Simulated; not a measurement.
[Co(CNH)6]2+ (C6H6CoN6²⁺). Total charge 2; doublet. Geometry r2SCAN-D4/def2-SVP; atoms count from 1.

Cartesian coordinates in Å:
```
Co -0.0002 -0.0017 0.0003
C 1.6809 -0.7615 0.3803
N 2.7174 -1.2312 0.6143
H 3.6223 -1.6413 0.8186
C -1.6821 0.7574 -0.3779
N -2.7197 1.2255 -0.6103
H -3.6256 1.6340 -0.8134
C 0.8325 1.3098 -1.0648
N 1.3463 2.1184 -1.7220
H 1.7950 2.8242 -2.2958
C -0.8324 -1.3127 1.0666
N -1.3454 -2.1213 1.7244
H -1.7934 -2.8271 2.2986
C 0.1913 1.3006 1.7504
N 0.2915 1.9959 2.6778
H 0.3789 2.6019 3.4872
C -0.1912 -1.2998 -1.7504
N -0.2898 -1.9860 -2.6848
H -0.3762 -2.5852 -3.4993
```

Single mean-field runs in def2-TZVP are fitted with def2-universal-jkfit.

Q: Estimate the Mulliken populations from the PBE0/def2-TZVP orbitals of the program.

A: 
| atom | charge (e) | spin (α − β) | d electrons |
| --- | --- | --- | --- |
| Co1 | 0.02 | 0.88 | 7.79 |
| C2 | 0.05 | -0.01 | – |
| N3 | -0.03 | -0.02 | – |
| H4 | 0.37 | 0.00 | – |
| C5 | 0.05 | -0.01 | – |
| N6 | -0.03 | -0.02 | – |
| H7 | 0.37 | 0.00 | – |
| C8 | 0.05 | -0.01 | – |
| N9 | -0.03 | -0.02 | – |
| H10 | 0.37 | 0.00 | – |
| C11 | 0.05 | -0.01 | – |
| N12 | -0.03 | -0.02 | – |
| H13 | 0.37 | 0.00 | – |
| C14 | -0.17 | 0.13 | – |
| N15 | 0.00 | -0.04 | – |
| H16 | 0.37 | 0.00 | – |
| C17 | -0.17 | 0.13 | – |
| N18 | 0.00 | -0.04 | – |
| H19 | 0.37 | 0.00 | – |
Mulliken values depend strongly on the basis.

Q: Where does the spin sit?

A: Summed by element: Co 0.88, C 0.24, N -0.13, H 0.01, of 1 unpaired in all. Largest on single atoms: Co1 0.88, C14 0.13, C17 0.13.

Q: And the Mayer bond orders between heavy atoms (over 0.3)?

A: Co1–C2 0.72 (1.88 Å); Co1–C5 0.72 (1.88 Å); Co1–C8 0.72 (1.88 Å); Co1–C11 0.72 (1.88 Å); Co1–C14 0.63 (2.19 Å); Co1–C17 0.63 (2.19 Å); C2–N3 2.58 (1.16 Å); C5–N6 2.58 (1.16 Å); C8–N9 2.58 (1.16 Å); C11–N12 2.58 (1.16 Å); C14–N15 2.58 (1.16 Å); C17–N18 2.58 (1.16 Å).
